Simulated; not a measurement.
**Molecular dynamics of H$_{10}$N$_{2}$Si$_{2}$**

Input file:

```yaml
crystal:
  periodic: [false, false, false]
  atoms:
    - { symbol: Si, position_ang: [-0.2866, -0.9322, 0.0683] }
    - { symbol: Si, position_ang: [0.6083, 0.9886, 1.568] }
    - { symbol: H, position_ang: [0.6339, -2.0265, -0.2642] }
    - { symbol: H, position_ang: [-0.9715, -1.5177, 1.2564] }
    - { symbol: "N", position_ang: [-1.7068, -0.5729, -0.8405] }
    - { symbol: H, position_ang: [0.9334, 0.8773, -0.2744] }
    - { symbol: "N", position_ang: [0.7775, 0.1782, -1.4037] }
    - { symbol: H, position_ang: [1.9938, 0.7738, 2.0178] }
    - { symbol: H, position_ang: [-0.1942, 0.7273, 2.7614] }
    - { symbol: H, position_ang: [0.4958, 2.4546, 1.4248] }
    - { symbol: H, position_ang: [-2.5688, -1.0149, -0.572] }
    - { symbol: H, position_ang: [-1.6604, -0.4655, -1.8378] }
    - { symbol: H, position_ang: [0.2971, 0.7051, -2.1238] }
    - { symbol: H, position_ang: [1.6486, -0.1752, -1.7804] }
magnetization:
  spin_polarized: true
basis:
  gaussian: { orbitals: "6-31G" }
hamiltonian:
  xc: revpbe
md:
  timestep: 0.5
  n_steps: 150
  ensemble: nve
  temperature: 600.0
  initial_velocities: maxwell_boltzmann
  seed: 705345
```

Command:

```bash
$ dft run input.yaml --threads 1 --pin off --max-ram 2048MiB --backend cpu --events-out ev --progress --plain --runs-dir out
```

It starts from a rough guess of a transition structure, not a stationary point.

Output, in part (one step line in 3, the closing report, with atoms numbered from 0):

```
md step     0: t =     0.00 fs  T =   600.0 K  F+E_penalty+E_count = -18888.47028581 eV  E_kin = 0.930672 eV  conserved = -18887.53961382 eV  (28 SCF iters)
md step     3: t =     1.50 fs  T =   641.5 K  F+E_penalty+E_count = -18888.53423514 eV  E_kin = 0.995082 eV  conserved = -18887.53915287 eV  (27 SCF iters)
md step     6: t =     3.00 fs  T =   833.4 K  F+E_penalty+E_count = -18888.83305097 eV  E_kin = 1.292725 eV  conserved = -18887.54032619 eV  (26 SCF iters)
md step     9: t =     4.50 fs  T =  1047.6 K  F+E_penalty+E_count = -18889.17305044 eV  E_kin = 1.625002 eV  conserved = -18887.54804843 eV  (26 SCF iters)
md step    12: t =     6.00 fs  T =   740.5 K  F+E_penalty+E_count = -18888.69434327 eV  E_kin = 1.148571 eV  conserved = -18887.54577221 eV  (25 SCF iters)
md step    15: t =     7.50 fs  T =   690.1 K  F+E_penalty+E_count = -18888.61287352 eV  E_kin = 1.070385 eV  conserved = -18887.54248899 eV  (26 SCF iters)
md step    18: t =     9.00 fs  T =  1026.3 K  F+E_penalty+E_count = -18889.14129547 eV  E_kin = 1.591918 eV  conserved = -18887.54937741 eV  (26 SCF iters)
md step    21: t =    10.50 fs  T =   825.8 K  F+E_penalty+E_count = -18888.82075555 eV  E_kin = 1.280846 eV  conserved = -18887.53990932 eV  (29 SCF iters)
md step    24: t =    12.00 fs  T =   704.8 K  F+E_penalty+E_count = -18888.63296796 eV  E_kin = 1.093300 eV  conserved = -18887.53966790 eV  (27 SCF iters)
md step    27: t =    13.50 fs  T =   767.7 K  F+E_penalty+E_count = -18888.72967219 eV  E_kin = 1.190732 eV  conserved = -18887.53894018 eV  (26 SCF iters)
md step    30: t =    15.00 fs  T =  1059.2 K  F+E_penalty+E_count = -18889.18443234 eV  E_kin = 1.642956 eV  conserved = -18887.54147593 eV  (25 SCF iters)
md step    33: t =    16.50 fs  T =  1274.7 K  F+E_penalty+E_count = -18889.53511560 eV  E_kin = 1.977207 eV  conserved = -18887.55790823 eV  (25 SCF iters)
md step    36: t =    18.00 fs  T =   942.6 K  F+E_penalty+E_count = -18888.98833989 eV  E_kin = 1.462107 eV  conserved = -18887.52623338 eV  (25 SCF iters)
md step    39: t =    19.50 fs  T =  1404.3 K  F+E_penalty+E_count = -18889.73670909 eV  E_kin = 2.178226 eV  conserved = -18887.55848265 eV  (26 SCF iters)
md step    42: t =    21.00 fs  T =  1199.3 K  F+E_penalty+E_count = -18889.40256391 eV  E_kin = 1.860214 eV  conserved = -18887.54235034 eV  (26 SCF iters)
md step    45: t =    22.50 fs  T =   875.1 K  F+E_penalty+E_count = -18888.89716887 eV  E_kin = 1.357459 eV  conserved = -18887.53970943 eV  (26 SCF iters)
md step    48: t =    24.00 fs  T =   784.2 K  F+E_penalty+E_count = -18888.75355677 eV  E_kin = 1.216457 eV  conserved = -18887.53709964 eV  (26 SCF iters)
md step    51: t =    25.50 fs  T =  1096.3 K  F+E_penalty+E_count = -18889.24182811 eV  E_kin = 1.700443 eV  conserved = -18887.54138506 eV  (26 SCF iters)
md step    54: t =    27.00 fs  T =  1363.6 K  F+E_penalty+E_count = -18889.67445208 eV  E_kin = 2.115070 eV  conserved = -18887.55938243 eV  (26 SCF iters)
md step    57: t =    28.50 fs  T =   987.6 K  F+E_penalty+E_count = -18889.06144364 eV  E_kin = 1.531862 eV  conserved = -18887.52958171 eV  (25 SCF iters)
md step    60: t =    30.00 fs  T =  1290.8 K  F+E_penalty+E_count = -18889.55664643 eV  E_kin = 2.002158 eV  conserved = -18887.55448864 eV  (25 SCF iters)
md step    63: t =    31.50 fs  T =  1145.5 K  F+E_penalty+E_count = -18889.32058069 eV  E_kin = 1.776818 eV  conserved = -18887.54376238 eV  (24 SCF iters)
md step    66: t =    33.00 fs  T =   887.1 K  F+E_penalty+E_count = -18888.91540827 eV  E_kin = 1.376071 eV  conserved = -18887.53933688 eV  (26 SCF iters)
md step    69: t =    34.50 fs  T =   897.8 K  F+E_penalty+E_count = -18888.92997546 eV  E_kin = 1.392550 eV  conserved = -18887.53742497 eV  (24 SCF iters)
md step    72: t =    36.00 fs  T =  1281.8 K  F+E_penalty+E_count = -18889.53409245 eV  E_kin = 1.988162 eV  conserved = -18887.54593093 eV  (25 SCF iters)
md step    75: t =    37.50 fs  T =  1322.6 K  F+E_penalty+E_count = -18889.60770303 eV  E_kin = 2.051434 eV  conserved = -18887.55626873 eV  (26 SCF iters)
md step    78: t =    39.00 fs  T =   968.3 K  F+E_penalty+E_count = -18889.03753293 eV  E_kin = 1.501880 eV  conserved = -18887.53565281 eV  (26 SCF iters)
md step    81: t =    40.50 fs  T =  1219.8 K  F+E_penalty+E_count = -18889.44075183 eV  E_kin = 1.892027 eV  conserved = -18887.54872453 eV  (25 SCF iters)
md step    84: t =    42.00 fs  T =  1188.9 K  F+E_penalty+E_count = -18889.38857956 eV  E_kin = 1.844131 eV  conserved = -18887.54444807 eV  (26 SCF iters)
md step    87: t =    43.50 fs  T =  1055.3 K  F+E_penalty+E_count = -18889.17636226 eV  E_kin = 1.636931 eV  conserved = -18887.53943137 eV  (25 SCF iters)
md step    90: t =    45.00 fs  T =  1148.0 K  F+E_penalty+E_count = -18889.31984462 eV  E_kin = 1.780691 eV  conserved = -18887.53915396 eV  (28 SCF iters)
md step    93: t =    46.50 fs  T =  1474.7 K  F+E_penalty+E_count = -18889.83398121 eV  E_kin = 2.287376 eV  conserved = -18887.54660528 eV  (25 SCF iters)
md step    96: t =    48.00 fs  T =  1470.7 K  F+E_penalty+E_count = -18889.83130178 eV  E_kin = 2.281218 eV  conserved = -18887.55008393 eV  (25 SCF iters)
md step    99: t =    49.50 fs  T =  1272.9 K  F+E_penalty+E_count = -18889.51359402 eV  E_kin = 1.974349 eV  conserved = -18887.53924536 eV  (25 SCF iters)
md step   102: t =    51.00 fs  T =  1532.2 K  F+E_penalty+E_count = -18889.92406982 eV  E_kin = 2.376684 eV  conserved = -18887.54738546 eV  (25 SCF iters)
md step   105: t =    52.50 fs  T =  1554.6 K  F+E_penalty+E_count = -18889.95921435 eV  E_kin = 2.411376 eV  conserved = -18887.54783818 eV  (25 SCF iters)
md step   108: t =    54.00 fs  T =  1220.3 K  F+E_penalty+E_count = -18889.43253326 eV  E_kin = 1.892768 eV  conserved = -18887.53976575 eV  (26 SCF iters)
md step   111: t =    55.50 fs  T =  1067.4 K  F+E_penalty+E_count = -18889.19315066 eV  E_kin = 1.655662 eV  conserved = -18887.53748842 eV  (26 SCF iters)
md step   114: t =    57.00 fs  T =  1299.0 K  F+E_penalty+E_count = -18889.55841430 eV  E_kin = 2.014896 eV  conserved = -18887.54351827 eV  (26 SCF iters)
md step   117: t =    58.50 fs  T =  1406.0 K  F+E_penalty+E_count = -18889.73282698 eV  E_kin = 2.180851 eV  conserved = -18887.55197647 eV  (26 SCF iters)
md step   120: t =    60.00 fs  T =  1179.8 K  F+E_penalty+E_count = -18889.36911558 eV  E_kin = 1.829984 eV  conserved = -18887.53913139 eV  (26 SCF iters)
md step   123: t =    61.50 fs  T =  1391.0 K  F+E_penalty+E_count = -18889.70636579 eV  E_kin = 2.157643 eV  conserved = -18887.54872292 eV  (25 SCF iters)
md step   126: t =    63.00 fs  T =  1361.9 K  F+E_penalty+E_count = -18889.66009788 eV  E_kin = 2.112463 eV  conserved = -18887.54763532 eV  (25 SCF iters)
md step   129: t =    64.50 fs  T =  1020.7 K  F+E_penalty+E_count = -18889.12085666 eV  E_kin = 1.583243 eV  conserved = -18887.53761376 eV  (26 SCF iters)
md step   132: t =    66.00 fs  T =  1091.0 K  F+E_penalty+E_count = -18889.22958801 eV  E_kin = 1.692259 eV  conserved = -18887.53732947 eV  (27 SCF iters)
md step   135: t =    67.50 fs  T =  1557.8 K  F+E_penalty+E_count = -18889.96760545 eV  E_kin = 2.416320 eV  conserved = -18887.55128517 eV  (26 SCF iters)
md step   138: t =    69.00 fs  T =  1491.2 K  F+E_penalty+E_count = -18889.86195407 eV  E_kin = 2.312961 eV  conserved = -18887.54899323 eV  (27 SCF iters)
md step   141: t =    70.50 fs  T =  1214.8 K  F+E_penalty+E_count = -18889.42098920 eV  E_kin = 1.884243 eV  conserved = -18887.53674592 eV  (25 SCF iters)
md step   144: t =    72.00 fs  T =  1447.4 K  F+E_penalty+E_count = -18889.79858355 eV  E_kin = 2.245136 eV  conserved = -18887.55344743 eV  (26 SCF iters)
md step   147: t =    73.50 fs  T =  1202.8 K  F+E_penalty+E_count = -18889.40781090 eV  E_kin = 1.865726 eV  conserved = -18887.54208475 eV  (27 SCF iters)
md step   150: t =    75.00 fs  T =   970.3 K  F+E_penalty+E_count = -18889.04123841 eV  E_kin = 1.505033 eV  conserved = -18887.53620553 eV  (31 SCF iters)
Total energy: -18889.04128953 eV, -694.1594639382 hartree
Atom 0 at    -0.508537    -1.129851     0.573558 Å, force    -0.339128    -0.414310     1.779874 eV/Å
Atom 1 at     0.507586     0.896403     1.644463 Å, force    -0.641375    -0.764305     1.269630 eV/Å
Atom 2 at     0.397102    -2.440142     0.372313 Å, force    -0.127590     0.968787    -0.128697 eV/Å
Atom 3 at    -1.498405    -1.730163     1.701140 Å, force     0.759707     0.555874    -0.633537 eV/Å
Atom 4 at    -1.568723    -0.625217    -0.765566 Å, force     1.205356     1.145610    -0.339474 eV/Å
Atom 5 at     1.928972     0.208626    -1.816862 Å, force    -2.165592     2.012978    -2.247657 eV/Å
Atom 6 at     1.200698     0.811299    -2.453114 Å, force     0.679055    -1.596305     0.002044 eV/Å
Atom 7 at     1.507427     0.039917     2.556593 Å, force    -0.348396     0.976831    -0.466079 eV/Å
Atom 8 at    -0.633782     1.465750     2.670150 Å, force     1.016185    -0.508220    -0.934677 eV/Å
Atom 9 at     1.131388     2.157606     0.971486 Å, force    -0.147113    -0.794098     0.115178 eV/Å
Atom 10 at    -1.960430    -1.382348    -1.278192 Å, force    -0.934009    -0.739490    -0.868978 eV/Å
Atom 11 at    -1.166886     0.123669    -1.363694 Å, force    -0.398523    -0.371475     0.257897 eV/Å
Atom 12 at     1.604593     1.794437    -2.828875 Å, force    -1.407480    -3.372016     0.663055 eV/Å
Atom 13 at     0.488074     0.106278    -3.043034 Å, force     2.848904     2.900137     1.531421 eV/Å
Dipole moment:     0.378267     0.005898    -0.686248 e Å
```

The run went to its last step. The conserved energy stayed within 1.5 meV per atom of its start (net change 0.24 meV per atom), so the integration is sound. The kinetic energy rose, since the run started high on the potential surface and went downhill. It ends in pieces (H3N + H7NSi2), so much of that is their flight and rotation, not heat. A run of 0.075 ps of so small a system gives no equilibrium averages. The orbitals were unrestricted but ended closed-shell. Limits of this set-up: no polarisation functions.

The planned step would form Si1–N7, Si2–H6 and break Si1–Si2, H6–N7. These pairs go: Si1–N7 2.13 → 3.98 Å, Si2–H6 1.87 → 3.80 Å, Si1–Si2 2.60 → 2.51 Å, H6–N7 1.34 → 1.14 Å. In the last frame they stand as before the step (other bonds may differ from the relaxed reactants and products). It ends as H3N + H7NSi2. Pairs count as bonded within 1.25 times the sum of covalent radii (0.12 Å more for H–H).

Last frame:

```xyz
14
Properties=species:S:1:pos:R:3
Si -0.508 -1.130 0.574
Si 0.508 0.896 1.645
H 0.397 -2.440 0.372
H -1.498 -1.730 1.701
N -1.569 -0.625 -0.766
H 1.929 0.209 -1.817
N 1.201 0.811 -2.453
H 1.507 0.040 2.557
H -0.634 1.466 2.670
H 1.131 2.158 0.972
H -1.960 -1.382 -1.278
H -1.167 0.124 -1.364
H 1.605 1.794 -2.829
H 0.488 0.106 -3.043
```

The run took 20 min on 1 thread of Arm Neoverse N1, on a shared host, peak memory 0.15 GiB.
